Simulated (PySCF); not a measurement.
A series of related molecules.

All values: PBE0/pcSseg-1 (PySCF) at PBE0-D3(BJ)/def2-SVP geometries, gas phase, one conformer each. The calculation is non-relativistic, for germanium too.

(1) Rank by HOMO–LUMO gap, lowest first.
A. `C[N+]1(C)[AlH2-][CH2]C[C@H]1C[SiH3]`
B. `B[C@@H]1C[CH2][AlH2-][N+]1(C)C`
C. `C[N+]1(C)[AlH2-][CH2]C[C@@H]1[O][GeH3]`
D. `CCC[C@@H]1C[CH2][AlH2-][N+]1(C)C`

(2) Rank by LUMO energy, lowest first.
A. `[CH2]1[AlH2-][N+](C)(C)[C@@H](C1)CC=C`
B. `B[C@@H]1C[CH2][AlH2-][N+]1(C)C`
C. `CC(C)[C@@H]1C[CH2][AlH2-][N+]1(C)C`
D. `C[N+]1(C)[AlH2-][CH2]C[C@H]1C[SiH3]`

Results:

(1) B (4.87 eV), C (6.79 eV), A (7.21 eV), D (7.46 eV).

(2) B (-1.95 eV), A (0.00 eV), D (0.39 eV), C (0.68 eV).

All values together:

```csv
SMILES,formula,μ (D),HOMO (eV),LUMO (eV),lowest IAO charge (e),highest IAO charge (e),lowest Hirshfeld charge (e),highest Hirshfeld charge (e)
CC#C[C@H]1C[CH2][AlH2-][N+]1(C)C,C8H16AlN,5.33,-6.81,0.45,-0.625 (C),+0.577 (Al),-0.229 (C),+0.329 (Al)
B[C@@H]1C[CH2][AlH2-][N+]1(C)C,C5H15AlBN,4.10,-6.82,-1.95,-0.622 (C),+0.580 (Al),-0.230 (C),+0.327 (Al)
C[N+]1(C)[AlH2-][CH2]C[C@H]1C[SiH3],C6H18AlNSi,4.40,-6.82,0.39,-0.624 (C),+0.586 (Si),-0.230 (C),+0.328 (Al)
CC(C)[C@@H]1C[CH2][AlH2-][N+]1(C)C,C8H20AlN,4.79,-6.71,0.68,-0.619 (C),+0.581 (Al),-0.230 (C),+0.329 (Al)
CCC[C@@H]1C[CH2][AlH2-][N+]1(C)C,C8H20AlN,4.84,-6.71,0.75,-0.621 (C),+0.580 (Al),-0.230 (C),+0.328 (Al)
C[N+]1(C)[AlH2-][CH2]C[C@@H]1[O][GeH3],C5H16AlGeNO,4.68,-6.82,-0.03,-0.623 (C),+0.703 (Ge),-0.228 (C),+0.402 (Ge)
C=CC[C@@H]1C[CH2][AlH2-][N+]1(C)C,C8H18AlN,4.54,-6.72,0.00,-0.623 (C),+0.579 (Al),-0.230 (C),+0.327 (Al)
```

Conformers: `[CH3:1][C:2]#[C:3][C@H:4]1[CH2:5][CH2:6][AlH2-:7][N+:8]1([CH3:9])[CH3:10]` with C3–C4–C5–C6 178°, C4–C5–C6–Al7 -26°, C5–C6–Al7–N8 0°, C6–Al7–N8–C9 144°; `[BH2:1][C@@H:2]1[CH2:3][CH2:4][AlH2-:5][N+:6]1([CH3:7])[CH3:8]` with H–B1–C2–C3 -48° and 134°, B1–C2–C3–C4 175°, C2–C3–C4–Al5 27°, C3–C4–Al5–N6 -2°, C4–Al5–N6–C7 -143°; `[CH3:1][N+:2]1([CH3:3])[AlH2-:4][CH2:5][CH2:6][C@H:7]1[CH2:8][SiH3:9]` with C6–C7–C8–Si9 -61°, C1–N2–Al4–C5 -146°, N2–Al4–C5–C6 2°, Al4–C5–C6–C7 25°, C5–C6–C7–C8 -178°; `[CH3:1][CH:2]([CH3:3])[C@@H:4]1[CH2:5][CH2:6][AlH2-:7][N+:8]1([CH3:9])[CH3:10]` with C1–C2–C4–C5 -89°, C2–C4–C5–C6 173°, C4–C5–C6–Al7 36°, C5–C6–Al7–N8 -9°, C6–Al7–N8–C9 103°; `[CH3:1][CH2:2][CH2:3][C@@H:4]1[CH2:5][CH2:6][AlH2-:7][N+:8]1([CH3:9])[CH3:10]` with C1–C2–C3–C4 -179°, C2–C3–C4–C5 -74°, C3–C4–C5–C6 178°, C4–C5–C6–Al7 35°, C5–C6–Al7–N8 -8°, C6–Al7–N8–C9 101°; `[CH3:1][N+:2]1([CH3:3])[AlH2-:4][CH2:5][CH2:6][C@@H:7]1[O:8][GeH3:9]` with C6–C7–O8–Ge9 64°, C1–N2–Al4–C5 -94°, N2–Al4–C5–C6 1°, Al4–C5–C6–C7 -28°, C5–C6–C7–O8 175°; `[CH2:1]=[CH:2][CH2:3][C@@H:4]1[CH2:5][CH2:6][AlH2-:7][N+:8]1([CH3:9])[CH3:10]` with C1–C2–C3–C4 122°, C2–C3–C4–C5 -71°, C3–C4–C5–C6 -179°, C4–C5–C6–Al7 26°, C5–C6–Al7–N8 0°, C6–Al7–N8–C9 94°.

Run times: 7 timed runs behind this (PBE0/pcSseg-1 NMR shielding; inputs of 23 to 30 atoms) took 36 s to 2.7 min of wall time each (median 97 s), on one thread of various AMD EPYC and Arm Neoverse processors. The hosts were shared with other jobs.
